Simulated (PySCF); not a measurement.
# Two-dimensional NMR puzzle

Compound of formula C7H6Cl2OSi. Correlations simulated from computed shifts and the bond graph:

HSQC (one-bond C–H):
| δH | δC |
| --- | --- |
| 8.77 | 141.1 |
| 8.14 | 143.9 |
| 7.90 | 141.3 |

COSY cross peaks (H two or three bonds apart, from the bond graph; peaks can be absent where the dihedral angle is near 90°):
| δH | δH |
| --- | --- |
| 8.14 | 7.90 |

HMBC (two and three bonds, from the bond graph):
| δH | δC |
| --- | --- |
| 8.77 | 182.3, 148.9, 147.9, 141.6, 141.3 |
| 8.14 | 148.9, 147.9, 141.6, 141.3 |
| 7.90 | 148.9, 147.9, 143.9, 141.1 |
| 4.62 | 147.9, 143.9, 141.6 |

Carbons without hydrogens: δ 182.3, 148.9, 147.9, 141.6.

[PySCF 2.14: coordinates at the GFN2-xTB level; GIAO PBE0/pcSseg-1 shieldings; relativity neglected; isolated molecule; one averaged value for each set of equivalent atoms; a single conformation]

Scale: TMS for $^{1}$H (σ = 31.72 ppm), $^{13}$C (σ = 186.93 ppm) (reference shieldings calculated alike).

Exchangeable hydrogens are left out of these lists.

Problem. Work out the connectivity.

Solution. `C1=CC([SiH3])=C(C(=O)Cl)C=C1Cl`.

Mapped SMILES: `[O:1]=[C:2]([Cl:3])[c:4]1[cH:5][c:6]([Cl:7])[cH:8][cH:9][c:10]1[SiH3:11]` (H(Xn): hydrogen on atom n).

- δC 182.3 is C2, a carbonyl carbon.
- δC 148.9 is C6, an aromatic carbon bearing chlorine.
- δC 147.9 is C10, a substituted aromatic carbon.
- δC 143.9 is C9, an aromatic CH (δH 8.14).
- δC 141.6 is C4, a substituted aromatic carbon.
- δC 141.3 is C8, an aromatic CH (δH 7.90).
- δC 141.1 is C5, an aromatic CH (δH 8.77).
- HMBC from δH 8.77 reaches the proton-free carbons C2, C6, C10, C4.
- HMBC from δH 8.14 reaches the proton-free carbons C6, C10, C4.
- HMBC from δH 7.90 reaches the proton-free carbons C6, C10.
- HMBC from δH 4.62 reaches the proton-free carbons C10, C4.
- COSY links 8.14–7.90.

The shifts were computed for this structure.

Carbons that carry Cl, above all several Cl atoms, come out too deshielded, partly because spin–orbit coupling is missing. Shifts are as computed. Against solution values, carbons near 30 ppm lie about +3 ppm off and those near 130 ppm about +5 ppm; carbons on Cl a further +6 ppm. Of 1211 compounds with measured shifts, 218 miss one by over three times the rms of a fit or turn the order of signals round; such compounds aren't used in these exercises.

The PBE0/pcSseg-1 NMR shielding run behind this (17 atoms in its input) needed 1.8 min on one thread (processor not recorded).
